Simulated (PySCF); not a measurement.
In(H)(F)2(OMe2) (C2H7F2InO), SMILES COC.[InH]([F])[F] (of its parts, which are bonded in the computed structure), neutral, multiplicity 1.

The structure is a stationary point at PBE-D3(BJ)/def2-SVP. The def2 effective core potentials stand for the cores of In; spin–orbit coupling is left out.

All values below come from PySCF with PBE-D3(BJ)/def2-SVP.

Frequencies are harmonic and unscaled.

```
mode  ν (cm⁻¹)  IR (km/mol)   moving atoms (share of kinetic energy)
----  --------  -----------  ---------------------------------------
1           30          2.9                   C 43 %, F 33 %, H 23 %
2           92          6.7                   F 50 %, C 25 %, H 21 %
3          130         16.1                          F 80 %, In 10 %
4          150         14.6                   F 65 %, H 13 %, In 9 %
5          158         11.2  H 25 %, C 23 %, F 22 %, In 18 %, O 11 %
6          184          1.7                   H 40 %, C 32 %, O 18 %
7          209          4.1          H 42 %, C 31 %, In 13 %, O 13 %
8          215          0.8                                   H 84 %
9          301         19.9                           O 49 %, H 43 %
10         394         87.1                                   H 92 %
11         412         95.7                            H 81 %, C 8 %
12         429          6.2                   H 49 %, C 27 %, O 23 %
13         558         27.5                          F 89 %, In 10 %
14         565         38.9                          F 81 %, In 15 %
15         898         73.4                   C 57 %, O 26 %, H 17 %
16        1069         71.6                   C 40 %, H 32 %, O 29 %
17        1114          0.1                           H 81 %, C 18 %
18        1138         33.2                   H 58 %, C 22 %, O 20 %
19        1159         12.1                   H 65 %, C 20 %, O 15 %
20        1228          1.8                   H 61 %, C 24 %, O 15 %
21        1388          0.7                                   H 90 %
22        1397         14.5                                   H 96 %
23        1409         11.4                                   H 95 %
24        1422          7.5                                   H 96 %
25        1426          8.1                           H 89 %, C 10 %
26        1437         15.1                                   H 97 %
27        1805         77.4                                   H 99 %
28        2950         30.4                                   H 98 %
29        2956         42.8                                   H 97 %
30        3044         28.8                           H 90 %, C 10 %
31        3055          3.1                           H 90 %, C 10 %
32        3083          7.9                           H 90 %, C 10 %
33        3102          3.4                           H 90 %, C 10 %
```
